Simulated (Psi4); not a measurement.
CH5AlO2 (SMILES C[O][AlH][OH]), singlet, geometry from GFN2-xTB (such geometries of metal compounds can be far from the true shape).

The Psi4 input:
```
memory 2 GB

molecule {
0 1
Al   -0.37979568   -0.02722167    0.72684580
H    -1.54592248   -0.80876480    1.23852091
O     0.32422214    1.00392571    1.79218659
H     0.71969968    1.59335011    2.41780966
O     0.01954173   -0.32933943   -0.84413349
C     0.30906500   -0.62103284   -2.17938408
H     1.08587093   -1.38794897   -2.23524910
H    -0.58788546   -0.98935847   -2.68343245
H     0.66108026    0.27611056   -2.69476476
}

set {
  basis def2-svp
  freeze_core true
}

energy('fno-ccsd(t)')
print_variables()
```

**Question.** What is the computed MP2 correlation energy (FNO-CCSD(T)/def2-SVP in Psi4 1.11)?

**Answer.** -0.5743 Eh

**Question.** What is the computed total energy (FNO-CCSD(T)/def2-SVP)?

**Answer.** -432.9053 Eh

**Question.** Predict the coupled-cluster correlation energy (without the perturbative part) from FNO-CCSD(T)/def2-SVP.

**Answer.** -0.6079 Eh

**Question.** Estimate the number of basis functions that FNO-CCSD(T)/def2-SVP returns for this input.

**Answer.** 85
